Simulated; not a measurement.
Question: Charge is removed step by step from the 5p down level of Ho, starting from [Kr] 4d10 4f11 5s2 5p(up 3, down 3) 6s2. Calculated with a radial shooting solver on a logarithmic mesh with Libxc functionals: scalar-relativistic Kohn-Sham, r2SCAN, spin-polarised, spherical densities, finite nucleus; open shells are filled with parallel spins first (spin-orbit coupling, left out, can overturn this in heavy ions); meta-GGA in the generalised Kohn-Sham scheme; Fermi nuclear charge, rms radius 5.2022 fm. At the starting occupation the eigenvalue is -26.342 eV. Estimate the energy to remove one whole electron from this level, the eigenvalue at the end, and how far E(n) bends from a straight line.

Answer: Delta-SCF 31.260 eV; final eigenvalue -36.469 eV; the deviation from the straight line is -1.269 eV at 0.5 electron removed, the largest on the grid computed. Slater's transition state (half an electron removed) gives 31.235 eV. Integrating minus the eigenvalue over the occupation (Janak's theorem) gives 31.291 eV. In this scalar-relativistic scheme the density is built from large components alone, so the theorem holds only approximately. The mean slope of the eigenvalue, de/dn, is 10.1 eV per electron.

Cost: 5 timed runs behind this needed 0.33 to 0.71 s of wall time each (median 0.35 s), on one thread (processor not recorded).
